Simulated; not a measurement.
Input (revPBE/def2-TZVPD):

Input:
```yaml
crystal:
  periodic: [false, false, false]
  atoms:
    - {symbol: C, position_ang: [-0.18626734, -1.01819829, 0.69076495]}
    - {symbol: C, position_ang: [0.37705736, 0.03734785, 0.14778293]}
    - {symbol: O, position_ang: [-0.06247492, 0.87755403, -0.78775978]}
    - {symbol: H, position_ang: [-1.23594206, -1.24403079, 0.51478391]}
    - {symbol: H, position_ang: [0.37796789, -1.67190592, 1.33931723]}
    - {symbol: H, position_ang: [0.21303349, 1.78060702, -0.58331023]}
basis:
  gaussian:
    orbitals: def2-TZVPD
hamiltonian:
  xc: {name: revPBE}
magnetization: {spin_polarized: true, initial_magnetization: 1}
output: {forces: true}
```

Output:

```
Functional definition: revPBE
integrals: 0.03 GiB planned
685 factors; their error is unknown
mean field: 0.47 GiB planned
mean field evaluation 1: about -4159.2948 eV, gradient 4.4e1 eV
mean field evaluation 2: about -4146.4253 eV, gradient 6.5e1 eV
mean field evaluation 4: about -4167.3617 eV, gradient 7.0e0 eV
mean field evaluation 8: about -4167.5995 eV, gradient 2.3e-1 eV
mean field evaluation 16: about -4167.5795 eV, gradient 4.2e-4 eV
mean field -4167.57953894 eV, -153.1557231693 hartree, gradient 4.7e-5 eV, S^2 0.755898; 0 other end points of the search recorded, 0 dependent functions left out
the calculation of the forces begins
reference -4167.57959744 eV, -153.1557253190 hartree; 12, 11 occupied and 129, 130 virtual orbitals, 685 factors
Total energy: -4167.57959744 eV, -153.1557253190 hartree
Atom 0 at    -0.186267    -1.018198     0.690765 Å, force    -0.153873    -0.351158     0.168098 eV/Å
Atom 1 at     0.377057     0.037348     0.147783 Å, force     0.474548     0.317395     0.068971 eV/Å
Atom 2 at    -0.062475     0.877554    -0.787760 Å, force    -0.298109    -0.066416    -0.495091 eV/Å
Atom 3 at    -1.235942    -1.244031     0.514784 Å, force    -0.332462    -0.091346    -0.035566 eV/Å
Atom 4 at     0.377968    -1.671906     1.339317 Å, force     0.165000    -0.208649     0.193250 eV/Å
Atom 5 at     0.213033     1.780607    -0.583310 Å, force     0.144895     0.400174     0.100338 eV/Å
Dipole moment:    -0.011277     0.267983     0.035340 e Å
```

It need not be the lowest isomer of its formula.
